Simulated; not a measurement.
Born–Oppenheimer molecular dynamics of Cl$_{3}$H$_{3}$OSi (8 atoms, charge 0, multiplicity 1). It starts at the highest image of a converged band. Of that band: Neighbouring images differ by up to 1.7 eV, so the band resolves the path poorly. A vibrational analysis at the climbing image gives one clearly imaginary mode, 1403i cm⁻¹: a first-order saddle point.

The calculation used an electronic-structure code, RKS B3LYP-D4/def2-SVP.

```json
{
  "ensemble": "NVE (velocity Verlet)",
  "time step": "0.5 fs",
  "steps asked": "200",
  "starting velocities drawn for": "300 K",
  "seed": "10046"
}
```

First frame:

```xyz
8
Properties=species:S:1:pos:R:3
Si 0.131 -0.229 0.001
O 0.042 -0.247 1.823
H -0.690 0.060 2.390
Cl 1.853 0.462 -0.916
Cl -1.064 1.514 -0.085
Cl -1.082 -1.520 -1.084
H 0.978 -1.571 0.595
H 0.564 -1.239 1.575
```

(1) How far do the bonds stretch over the last three quarters of this one trajectory? (Pairs bonded in most of those frames.)

## Answers

(1) 
```json
{"bond": "Si1–O2", "mean (Å)": "1.663", "spread (Å)": "0.085", "shortest": "1.52", "longest": "1.79"}
{"bond": "Si1–Cl4", "mean (Å)": "2.068", "spread (Å)": "0.025", "shortest": "2.03", "longest": "2.12"}
{"bond": "Si1–Cl5", "mean (Å)": "2.094", "spread (Å)": "0.054", "shortest": "2.00", "longest": "2.17"}
{"bond": "Si1–Cl6", "mean (Å)": "2.047", "spread (Å)": "0.041", "shortest": "1.98", "longest": "2.11"}
{"bond": "O2–H3", "mean (Å)": "0.975", "spread (Å)": "0.022", "shortest": "0.94", "longest": "1.02"}
{"bond": "H7–H8", "mean (Å)": "0.762", "spread (Å)": "0.013", "shortest": "0.74", "longest": "0.78"}
```

Mean temperature of the second half: 2255 K. The conserved energy stayed within 0.14 meV per atom of its start (net change 0.064 meV per atom), so the integration is sound. The kinetic energy rose, since the run started high on the potential surface and went downhill. It ends in pieces (Cl3HOSi + H2), so much of that is their flight and rotation, not heat. A run of 0.1 ps of so small a system gives no equilibrium averages. The orbitals stay closed-shell, which can raise the energy where a bond breaks towards radicals; this wasn't checked here.

The run took 6.5 min on 2 threads of Arm Neoverse V2 (shared host), peak memory 0.23 GiB.
